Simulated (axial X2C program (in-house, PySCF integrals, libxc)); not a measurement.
## Testing model relations on CaRa⁺

A bond curve at the PBE0 level, with spin–orbit coupling, was computed with an axial X2C code built on PySCF integrals (basis Ra dyall-v2z [13s15p10d5f], Ca dyall-v2z [9s9p3d] (cores contracted in-house)) for the state Ω = 1/2 (⟨Sz⟩ = 0.50, ⟨Lz⟩ = 0.00 at PBE0). Its fit gives Re = 4.3439 Å, ωe = 82.8 cm⁻¹, ωexe = 0.286 cm⁻¹ and αe = 1.126e-04 cm⁻¹; the masses are 226.0254 and 39.9626 u. Two-component means X2C with spin–orbit coupling and atomic mean-field Coulomb and Gaunt terms.

Find the reduced mass, Be and the force constant.

From the PBE0 values: μ = 33.9585 u. Be = 16.8576/(μ Re²) = 0.02631 cm⁻¹. k = 5.8918×10⁻⁷ μ ωe² = 0.137 mdyn/Å.

A Morse curve ties αe to the other constants (Pekeris). How well does that hold?

αe(Morse) = 6Be²/ωe × (√(ωexe/Be) − 1) = 1.152e-04 cm⁻¹; the PBE0 curve gives 1.126e-04 cm⁻¹, a ratio of 1.02.

Estimate De from a Morse curve and compare with the computed well depth of 0.761 eV to Ra+ + Ca.

De(Morse) = ωe²/(4ωexe) = 0.743 eV against 0.761 eV computed, a ratio of 0.98. For De the Morse form works well here.

Estimate the centrifugal constant by the Kratzer relation.

D = 4Be³/ωe² = 1.06e-08 cm⁻¹.

Where do the fundamental and the first overtone lie?

ν(1←0) = ωe − 2ωexe = 82.2 cm⁻¹; ν(2←0) = 2ωe − 6ωexe = 163.9 cm⁻¹.

Occupations by symmetry block were frozen at the best pattern of an incomplete PBE0 search. Dissociation energies refer to the lowest single-determinant-based atoms at the same level and basis. Density functionals use the spin component along the axis (collinear).

The run behind this (2 atoms in its input) needed 15 s of wall time on one thread of Arm Neoverse N1. The host was shared with other jobs.
